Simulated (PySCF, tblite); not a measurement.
Isomers of C6H13NSi. Computed with GFN2-xTB (tblite): harmonic, unscaled wavenumbers at the GFN2-xTB geometry, gas phase. Errors from tens to a few hundred cm⁻¹ against measured bands are possible. Modes of hydrogen on silicon can be 10 to 20 % off. One conformer each.

Electronic energies: PBE0/pcSseg-1 single points on the GFN2-xTB geometries (PySCF, gas phase).

```
                   SMILES  electronic energy, lowest = 0 (kcal/mol)
       C=CN(C)[SiH2]C1CC1                                      33.3
   C=C(C)[C@H]1CN[SiH2]C1                                      13.8
C=C/C(C)=N/[C@H](C)[SiH3]                                      42.3
  C=C1C[Si@@H](C)N[C@H]1C                                       0.0
           C[SiH2]CCCCC#N                                      13.7
   C/C=C\[C@H]1CC[SiH2]N1                                      12.3
```

Question: How do GFN2-xTB zero-point energies change the relative energies?

Answer: 
```
                   SMILES  ZPE (kcal/mol)  of it from modes above 1550 cm⁻¹  electronic (kcal/mol)  with ZPE, lowest = 0 (kcal/mol)  lowest mode (cm⁻¹)  rings
  C=C1C[Si@@H](C)N[C@H]1C           110.1                              58.2                    0.0                              0.0                  45      1
   C/C=C\[C@H]1CC[SiH2]N1           109.9                              56.7                   12.3                             12.1                  14      1
           C[SiH2]CCCCC#N           108.3                              56.8                   13.7                             11.9                  33      0
   C=C(C)[C@H]1CN[SiH2]C1           109.7                              56.6                   13.8                             13.4                  54      1
       C=CN(C)[SiH2]C1CC1           108.7                              56.9                   33.3                             31.9                  30      1
C=C/C(C)=N/[C@H](C)[SiH3]           105.6                              57.8                   42.3                             37.8                  46      0
```

The zero-point energies span 4.5 kcal/mol, from `C=C/C(C)=N/[C@H](C)[SiH3]` to `C=C1C[Si@@H](C)N[C@H]1C`. The lowest isomer stays, but the order above it changes.

Question: And how do the electronic energies of GFN2-xTB itself compare?

Answer: `C=C1C[Si@@H](C)N[C@H]1C` 2.8; `C/C=C\[C@H]1CC[SiH2]N1` 0.0; `C[SiH2]CCCCC#N` 25.8; `C=C(C)[C@H]1CN[SiH2]C1` 0.8; `C=CN(C)[SiH2]C1CC1` 18.2; `C=C/C(C)=N/[C@H](C)[SiH3]` 28.9 kcal/mol, lowest = 0. Against the energies above, taken from the same isomer `C=C1C[Si@@H](C)N[C@H]1C`, the largest difference is 17.9 kcal/mol.

Question: What do entropy and thermal enthalpy add at 298.15 K and 1 bar (rigid rotor, harmonic oscillator, one conformer each)?

Answer: 
```tsv
SMILES	point group	symmetry number	S (cal/(mol K))	H − H(0) (kcal/mol)	ZPE + H − H(0) − TS (kcal/mol)
C=C1C[Si@@H](C)N[C@H]1C	C1	1	99.7	7.21	87.6
C[SiH2]CCCCC#N	C1	1	107.0	7.73	84.1
C=C(C)[C@H]1CN[SiH2]C1	C1	1	95.3	6.72	88.0
C=CN(C)[SiH2]C1CC1	C1	1	102.1	7.24	85.5
C=C/C(C)=N/[C@H](C)[SiH3]	C1	1	104.9	7.82	82.2
```

Not tabulated: `C/C=C\[C@H]1CC[SiH2]N1` (lowest mode only 14 cm⁻¹).

Wall time of the runs with 21 atoms in the input: PBE0/pcSseg-1 NMR shielding in PySCF (6 runs), 19 to 68 s each. They ran on one thread of various AMD EPYC, Arm Neoverse and Intel Xeon processors. The times give a sense of scale. The hosts were shared, so the times are rough.
